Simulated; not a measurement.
Reactions of CH4FGaS (`[CH3][Ga]([F])[SH]`).

Program: an electronic-structure code. Geometries: PBE0-D4/def2-TZVP. ΔE: electronic, gas phase. CCSD(T)/CBS is the MP2 limit (def2-TZVPP, def2-QZVPP) plus CCSD(T) − MP2 in def2-TZVPP, frozen cores. This one scheme is used for every species, atoms too. DFT in def2-TZVPP. Open shells (•) are unrestricted, without spin–orbit coupling. Spin–orbit coupling would lower the free atoms: a little for F. For Ga, Se outer-core shells are correlated without core-valence functions, so the limit isn't a true one: a few kJ/mol of doubt a bond, and 10 to 20 or more in all where bonds break to atoms. Scalar relativity is left out up to krypton. One conformer a species, not always the lowest.

| reaction | PBE-D4 (kJ/mol) | ωB97X-V (kJ/mol) |
| --- | --- | --- |
| `[CH3][Ga]([F])[SH]` + CH₃OH → `C[O][Ga]([CH3])[F]` + H₂S | 43 | 37 |
| `[CH3][Ga]([F])[SH]` + H–F → `[CH3][Ga]([F])[F]` + H₂S | 6 | -5 |
| `[CH3][Ga]([F])[SH]` + fluoromethane → `[CH3][Ga]([SH])[CH2]F` + H–F | 116 | 128 |
| `[CH3][Ga]([F])[SH]` → F• + `[CH3][Ga][SH]`• | 562 | 565 |
| `[CH3][Ga]([F])[SH]` → `[CH2]` (triplet) + `[F][GaH][SH]` | 481 | 483 |
| `[CH3][Ga]([F])[SH]` + H₂ → `[CH3][GaH][F]` + H₂S | 79 | 72 |
| `[CH3][Ga]([F])[SH]` + ethanol → `CC[O][Ga]([CH3])[F]` + H₂S | 33 | 26 |
| `[CH3][Ga]([F])[SH]` + H₂Se → `[CH3][Ga]([F])[SeH]` + H₂S | -14 | -14 |
| `[CH3][Ga]([F])[SH]` + dimethylamine → `C[N](C)[Ga]([F])[SH]` + CH₄ | -41 | -44 |
| `[CH3][Ga]([F])[SH]` + H₂Se → `[F][Ga]([SH])[SeH]` + CH₄ | -108 | -105 |

Problem. Give the CCSD(T)/CBS values in the same order. (Best estimate.)

Solution. Computed: 38, 7, 117, 573, 480, 79, 27, -15, -46, -105 kJ/mol.

Largest T1 diagnostic: 0.014, for `[CH3][Ga][SH]`•.

Wall-clock times of runs on species here (2 to 14 atoms): PBE0-D4/def2-TZVPP single point (21 runs), 0.05 to 7.5 s each on 2 to 4 threads, plus one NVIDIA H100 GPU for 2 of the runs; PBE0-D4/def2-TZVP vibrational analysis (18 runs), 0.15 to 93 s each on 2 to 4 threads, plus one NVIDIA H100 GPU for 3 of the runs. They ran on various AMD EPYC and Arm Neoverse processors (where recorded). Some hosts and some GPUs were shared, so the times are rough. The program was a development build.
